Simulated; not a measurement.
**Ligand exchange: GaBr + C2H5ClMg → GaCl + C2H5BrMg**

Species: GaBr, singlet; C2H5ClMg `C[CH2][Mg][Cl]`, singlet; GaCl, singlet; C2H5BrMg `C[CH2][Mg][Br]`, singlet. The partners trade Br for Cl: Ga–Br and Mg–Cl bonds give way to Ga–Cl and Mg–Br.

Shapes, held fixed at every level: PBE0-D4/def2-TZVP. Programs: an electronic-structure code. The zero-point and thermal change to 298 K, harmonic and unscaled (PBE0-D4/def2-TZVP), is -0.1 kJ/mol.

| level | kind | ΔH(298 K) (kJ/mol) | less CCSD(T)/def2-TZVPP | core time (sum over the molecules) |
| --- | --- | --- | --- | --- |
| SPW92/def2-TZVPP | LDA | +1.0 | +0.2 | 11 s |
| B3LYP-D4/def2-TZVPP | global hybrid | +3.6 | +2.8 | 32 s |
| BHLYP-D4/def2-TZVPP | global hybrid | +2.5 | +1.7 | 22 s |
| wB97X-V/def2-TZVPP | range-separated hybrid | -0.1 | -0.9 | 53 s |
| B2PLYP/def2-TZVPP | double hybrid | +1.6 | +0.8 | 35 s |
| MP2/def2-TZVPP | perturbation theory | +0.9 | +0.1 | – |
| CCSD/def2-TZVPP | coupled cluster or CI | +0.7 | -0.1 | – |
| CCSD(T)/def2-TZVPP | coupled cluster or CI | +0.8 | 0.0 | 9.5 min |

The highest level, CCSD(T)/def2-TZVPP, gives ΔH(298 K) = +0.8 kJ/mol; the levels span -0.1 to +3.6. That is about zero within the method's error. They disagree on the sign: 7 of 8 are positive. The column of differences is taken from that level and isn't an error. No measured value is set beside it here. Relativity is left out for Br, Ga. Outer-core shells of Br, Ga, Mg are correlated, in sets that cover them unevenly. Core time is wall time times threads, on shared x86 and Arm servers, and rough.

Time and hardware: 28 timed runs behind this (inputs of 2 to 9 atoms) took 0.3 s to 1.7 min of wall time each (median 2.4 s), on 2 to 4 threads of various AMD EPYC, Arm Neoverse and Intel Xeon processors (where recorded). For example: BHLYP-D4/def2-TZVPP single point (4 runs), 0.75 to 2.4 s each; PBE0-D4/def2-TZVP vibrational analysis (4 runs), 8 s to 1.7 min each. This isn't a like-for-like benchmark. Some hosts were shared with other jobs. The program was a development build.
